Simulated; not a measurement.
Ta2C2. The state is a singlet with charge 0. Geometry PBE-D4/def2-TZVP.

```xyz
4

Ta   -0.663    0.078    1.104
Ta    0.505   -0.545   -1.054
C    -1.053    0.543   -0.727
C     1.211   -0.076    0.678
```

In the def2 sets Ta takes a core potential; there is no spin–orbit coupling. At HF/def2-TZVP, r2SCAN-D4/def2-TZVP the restricted singlet is unstable: a solution with broken spin symmetry lies lower. The restricted singlet is unstable towards broken spin symmetry at other levels; at PBE-D4/def2-TZVPD, r2SCAN-D4/def2-TZVPD, PBE0-D4/def2-SVP this wasn't settled. At PBE0-D4/def2-TZVP a triplet of charge 0 lies 0.23 eV below the restricted singlet, each at its own geometry. The structure comes from a short search, and lower isomers may exist.

**Question.** Estimate the orbital energies around the gap (eV) with HF/def2-TZVP, PBE-D4/def2-TZVPD, r2SCAN-D4/def2-TZVP, r2SCAN-D4/def2-TZVPD, PBE0-D4/def2-SVP.

**Answer.** 
```
orbital  HF/def2-TZVP  PBE-D4/def2-TZVPD  r2SCAN-D4/def2-TZVP  r2SCAN-D4/def2-TZVPD  PBE0-D4/def2-SVP
 HOMO−5         -9.75              -6.52                -6.58                 -6.59             -7.51
 HOMO−4         -9.49              -6.49                -6.57                 -6.59             -7.43
 HOMO−3         -9.35              -5.95                -5.97                 -5.99             -6.77
 HOMO−2         -8.43              -5.51                -5.63                 -5.64             -6.64
 HOMO−1         -7.45              -4.98                -5.01                 -5.03             -5.81
   HOMO         -6.05              -4.50                -4.46                 -4.48             -5.10
   LUMO         -0.67              -3.29                -3.09                 -3.10             -2.66
 LUMO+1          0.70              -2.80                -2.58                 -2.61             -1.97
 LUMO+2          1.06              -2.23                -1.92                 -1.96             -1.33
 LUMO+3          1.37              -2.21                -1.92                 -1.95             -1.31
 LUMO+4          1.72              -2.13                -1.91                 -1.94             -1.30
 LUMO+5          2.03              -1.92                -1.63                 -1.71             -1.18
```

Timing: 5 timed runs behind this (inputs of 4 atoms) took 1.1 to 3.4 s of wall time each (median 1.8 s), on 4 threads of Arm Neoverse V2. For example: PBE0-D4/def2-SVP single point, 1.1 s; PBE-D4/def2-TZVPD single point, 1.8 s; r2SCAN-D4/def2-TZVP single point, 3 s; r2SCAN-D4/def2-TZVPD single point, 3.4 s. Launch command: `dft run in.yaml --threads 4 --pin off --events-out ev --progress --plain --max-ram 3916MiB`. This isn't a like-for-like benchmark. The hosts were shared, so the times are rough. The program was a development build.
